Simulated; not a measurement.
Coulomb parameter of the 5f shell of the mendelevium ion Md+ in the model configuration [Rn] 5f12 6d1 7s1, as a second difference U = [E(n + 0.5) + E(n - 0.5) - 2 E(n)] / (0.5)^2 with all orbitals relaxed. "Bare": the charge of the atom changes with n. "Screened": the 6d shell takes up the change at fixed total charge, which measures U(5f,5f) + U(6d,6d) - 2 U(5f,6d). All-electron calculation, scalar-relativistic Kohn-Sham, PBE, spin-unpolarised, spherical densities, finite nucleus; Fermi nuclear charge, rms radius 5.89 fm (estimated from 0.836 A^(1/3) + 0.57 fm). Program: a radial shooting solver on a logarithmic mesh with Libxc functionals. Estimate both.

Answer. U(bare) = 13.383 eV, U(screened by 6d) = 3.503 eV, against the Slater integral F0(5f,5f) = 23.815 eV with frozen orbitals.

Time and hardware: 5 timed runs behind this took 0.25 to 0.27 s of wall time each (median 0.26 s), on one thread of Arm Neoverse N1. The hosts were shared, so the times are rough.
